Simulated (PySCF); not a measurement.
Species: C8H11F3.
InChI=1S/C8H11F3/c1-3-8(10,11)5-4-7(2)6-9/h3-4H,1,5-6H2,2H3/b7-4-

Torsions of this conformer, `[CH2:1]=[CH:2][C:3]([F:4])([F:5])[CH2:6]/[CH:7]=[C:8](/[CH3:9])[CH2:10][F:11]`: C1–C2–C3–F4 121°, C2–C3–C6–C7 65°, C3–C6–C7–C8 -100°, C7–C8–C10–F11 6°.

The closed-shell ground state was solved at several levels (PySCF, density fitting, gas phase, non-relativistic). Isolated species at its PBE0-D3(BJ)/def2-SVP geometry (one conformer only).

```tsv
level	basis functions	total energy (Eh)	HOMO (eV)	LUMO (eV)	gap (eV)	dipole (D)
B3LYP/def2-SVPD	317	-610.5481	-7.10	-0.54	6.56	3.83
PBE0/pcSseg-1	242	-610.2406	-7.25	-0.14	7.11	3.80
mPW1PW91/pcSseg-2	550	-611.0587	-7.27	-0.30	6.97	3.77
```

(1) What might B3LYP/pcJ-1 (407 basis functions) give for the same quantities?

(2) Over all these levels, which gives the widest orbital gap and which the narrowest?

(3) How far do the dipole and the HOMO energy spread over the levels?

## Answers

(1) Total energy -610.9841 Eh, HOMO -7.03 eV, LUMO -0.36 eV, gap 6.67 eV, dipole 3.76 D.

(2) PBE0/pcSseg-1 (global hybrid, 25 % exact exchange) has the widest, 7.11 eV, and B3LYP/def2-SVPD (global hybrid, 20 % exact exchange) the narrowest, 6.56 eV. Functional and basis both differ between the two, so the spread mixes both effects.

(3) The dipole runs from 3.76 to 3.83 D (mean 3.79 D) and the HOMO from -7.27 to -7.03 eV.

Wall times with 22 atoms in the input: PBE0/pcSseg-1 NMR shielding, 24 s; TDDFT B3LYP/def2-SVPD, 50 s; B3LYP/pcJ-1 indirect spin-spin coupling, 1.7 min; mPW1PW91/pcSseg-2 NMR shielding, 1.7 min. They ran on 2 threads of Intel Xeon Platinum 8581C. This isn't a like-for-like benchmark. The hosts were shared, so the times are rough.
